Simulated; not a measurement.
Results of a calculation; reference values are marked as such.
Species: Sc3+. Configuration: [Ar].

Code: a radial shooting solver on a logarithmic mesh with Libxc functionals. Model: scalar-relativistic Kohn-Sham, PBE, spin-polarised, spherical densities, finite nucleus; Fermi nuclear charge, rms radius 3.5459 fm.

Energy parts (hartree):
total: -762.41835
kinetic: 768.27754
electron-nucleus: -1789.85062
Hartree: 297.22645
exchange-correlation: -38.07172

Orbitals (lengths in bohr, moments of r in powers of bohr; r(max) is where P^2 peaks):
orbital  occ.  eigenvalue (hartree)     <r^2>   r(max)      <r^4>  <1/r>
1s          2             -162.7925  0.007177  0.04780  0.0001327  20.77
2s          2             -18.65142    0.1396   0.2836    0.03444  4.296
2p          6             -15.48646    0.1169   0.2324    0.02832  4.199
3s          2              -3.17624     1.280   0.9205      2.608  1.327
3p          6              -2.37410     1.490   0.9566      3.751  1.208

The highest occupied level is 3p at -64.603 eV. The density falls to 0.001 e/bohr^3 at r = 2.73 bohr. The electron density at the nucleus is 7296 e/bohr^3 (large components only). For comparison, the ionisation energy in NIST's Atomic Spectra Database is 73.489 eV (measured). In exact Kohn-Sham theory the highest level is minus the ionisation energy, but local and semilocal functionals leave it too shallow, through self-interaction and a potential that decays too fast; potentials with the right tail come closer.

Cost: the calculation behind this needed 0.09 s of wall time on one thread (processor not recorded).
